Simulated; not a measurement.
Reaction (formal exchange of groups at the Sn–F bond): `[F][SnH2][CH2]Cl` + `NC(S)C=O` → `Cl[CH2][SnH3]` + `NC(F)(S)C=O`

Program: an electronic-structure code. Geometries: PBE0-D4/def2-TZVP. ΔE: electronic, gas phase. CCSD(T)/CBS adds triple-zeta CCSD(T) − MP2 to the extrapolated MP2 energy (def2 sets, frozen cores). def2 core potentials past Kr. For Sn outer-core shells are correlated without core-valence functions, which leaves a few kJ/mol of doubt a bond. One conformer a species, not always the lowest.

`[F][SnH2][CH2]Cl`:

Cartesian coordinates in Å:
```
F 1.298 1.429 -1.433
Sn 0.112 1.012 0.032
C -0.105 -1.119 -0.059
Cl -1.192 -1.617 1.264
H 0.926 1.523 1.434
H -1.338 1.829 -0.313
H 0.849 -1.623 0.077
H -0.550 -1.434 -1.001
```

`NC(S)C=O`:

Cartesian coordinates in Å:
```
N 0.528 -0.727 1.008
C -0.221 0.168 0.178
S -1.709 -0.621 -0.513
C 0.517 0.763 -1.009
O 1.654 0.494 -1.273
H 0.799 -1.543 0.470
H 1.387 -0.276 1.307
H -0.564 1.025 0.773
H -2.324 -0.773 0.670
H -0.067 1.488 -1.613
```

`Cl[CH2][SnH3]`:

Cartesian coordinates in Å:
```
Cl -1.644 0.694 1.528
C -0.926 -0.472 0.388
Sn 0.898 0.314 -0.455
H -1.662 -0.669 -0.390
H -0.737 -1.394 0.935
H 0.530 1.759 -1.278
H 1.545 -0.837 -1.541
H 1.995 0.606 0.815
```

`NC(F)(S)C=O`:

Z-matrix (Å, degrees):
```
C
F 1 1.376
S 1 1.822 2 109.8
N 1 1.403 2 114.2 3 120.3
C 1 1.526 2 109.1 3 -115.0
H 3 1.343 1 94.1 2 -43.9
H 4 1.011 1 112.2 2 -62.3
H 4 1.012 1 112.2 2 62.5
O 5 1.194 1 123.9 2 11.2
H 5 1.108 1 112.5 2 -170.8
```

```
           species  CCSD/CBS(def2) energy (Eh)
`[F][SnH2][CH2]Cl`                  -814.03551
        `NC(S)C=O`                  -606.69360
   `Cl[CH2][SnH3]`                  -714.80674
     `NC(F)(S)C=O`                  -705.87589
```

(1) Work out ΔE.

Largest T1 diagnostic among the species: 0.014.

## Answers

(1) ΔE = (-714.80674) + (-705.87589) − (-814.03551) − (-606.69360) = 0.04648 Eh = +1.26 eV. CCSD(T)/CBS gives +1.25 eV.

Wall-clock times of runs on species here (8 to 10 atoms): PBE0-D4/def2-TZVP relaxation (4 runs), 17 to 41 s each; PBE0-D4/def2-TZVP vibrational analysis (2 runs), 51 s to 1.7 min each. They ran on 2 to 4 threads of various AMD EPYC, Arm Neoverse and Intel Xeon processors. The hosts were shared, and the program was a development build.
